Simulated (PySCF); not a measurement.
Telling isomers of C6H5N3 apart by NMR

Isolated molecule, averaged over atoms made equivalent by symmetry, fast rotation or ring inversion, one conformer, no relativistic terms. J couplings at B3LYP/pcJ-1 (spin–dipole term left out of most H,H and C,H couplings); coordinates at the GFN2-xTB level; NMR shieldings at PBE0/pcSseg-1/GIAO; PySCF 2.14.0 with density-fitted response routines.

Scale: TMS for ¹H (31.72 ppm) and ¹³C (186.93 ppm) (reference shieldings calculated alike). Multiplet labels drop J under 1 Hz and among equivalent protons, and merge close values. Unscaled 3J(H,H) run several per cent high. Where no couplings were computed, multiplicities follow the n + 1 count of equivalent neighbours, and m marks all less simple cases (inequivalent or close neighbours, rings, F or P nearby). Shifts are as computed. Against solution values, carbons near 30 ppm lie about +3 ppm off and those near 130 ppm about +5 ppm. Of 1211 compounds with measured shifts, 218 miss one by over three times the rms of a fit or turn the order of signals round; such compounds aren't used in these exercises. OH and NH positions are gas-phase values without hydrogen bonding to other molecules.

(1) Tabulate the signals of `C#Cc1ncc(C)nn1`, `C#Cc1nncc(C)n1`, `Cc1cnncc1C#N`, `c1ccc2[nH]nnc2c1`, `N#Cc1ccnc(N)c1` and their relative energies.

(2) What is the quickest way to tell C#Cc1nncc(C)n1 from N#Cc1ccnc(N)c1?

(3) What is the quickest way to tell C#Cc1nncc(C)n1 from Cc1cnncc1C#N?

(4) What is the quickest way to tell C#Cc1nncc(C)n1 from c1ccc2[nH]nnc2c1?

Results:

(1) 
| SMILES | carbon types | δC | δH | E rel. (kcal/mol) |
| --- | --- | --- | --- | --- |
| C#Cc1ncc(C)nn1 | 3×C 2×CH 1×CH3 | 161.4, 157.2, 152.8, 89.9, 86.0, 22.6 | 8.62 (s, 1H), 2.96 (s, 1H), 2.95 (s, 3H) | 71.6 |
| C#Cc1nncc(C)n1 | 3×C 2×CH 1×CH3 | 162.3, 158.1, 153.8, 90.1, 86.1, 24.0 | 9.43 (s, 1H), 2.97 (s, 1H), 2.66 (s, 3H) | 70.9 |
| Cc1cnncc1C#N | 3×C 2×CH 1×CH3 | 157.1, 155.5, 144.6, 120.9, 115.8, 19.3 | 9.73 (s, 1H), 9.54 (s, 1H), 2.68 (s, 3H) | 33.1 |
| c1ccc2[nH]nnc2c1 | 2×C 4×CH | 149.2, 139.8, 131.9, 128.1, 126.8, 112.8 | 11.22 (br s, 1H), 8.57 (d, 1H), 7.87 (m, 1H), 7.83 (m, 1H), 7.74 (m, 1H) | 11.5 |
| N#Cc1ccnc(N)c1 | 3×C 3×CH | 162.5, 156.5, 127.2, 123.5, 120.0, 112.6 | 8.54 (d, 1H), 6.85 (d, 1H), 6.57 (s, 1H), 4.41 (br s, 2H) | 0.0 |

Energies are electronic energies at PBE0/pcSseg-1 on these geometries, without zero-point or thermal terms, each for the one conformer computed, which needn't be the lowest.

(2) Both give the same number of carbon signals, but DEPT or the intensities differ. The first has a methyl carbon on an aromatic ring (CH3) at 24.0 ppm, the second a nitrile carbon (C) at 123.5 ppm. Their most deshielded carbons lie at 162.3 and 162.5 ppm. In the proton spectra the most deshielded non-exchanging signals are 9.43 (s, 1H) and 8.54 (d, 1H).

(3) Both give the same number of carbon signals, with the same numbers of each carbon type, so the positions decide. The first has a terminal alkyne carbon (CH) at 90.1 ppm, the second a nitrile carbon (C) at 120.9 ppm. Their most deshielded carbons lie at 162.3 and 157.1 ppm.

(4) Both give the same number of carbon signals, but DEPT or the intensities differ. The first has a methyl carbon on an aromatic ring (CH3) at 24.0 ppm, the second an aromatic CH at 126.8 ppm. Their most deshielded carbons lie at 162.3 and 149.2 ppm. In the proton spectra the most deshielded non-exchanging signals are 9.43 (s, 1H) and 8.57 (d, 1H).

Wall-clock times with 14 atoms in the input: PBE0/pcSseg-1 NMR shielding (5 runs), 27 to 74 s each; B3LYP/pcJ-1 indirect spin-spin coupling, 69 s. They ran on one thread (processor not recorded). Each time covers all that its run computed.
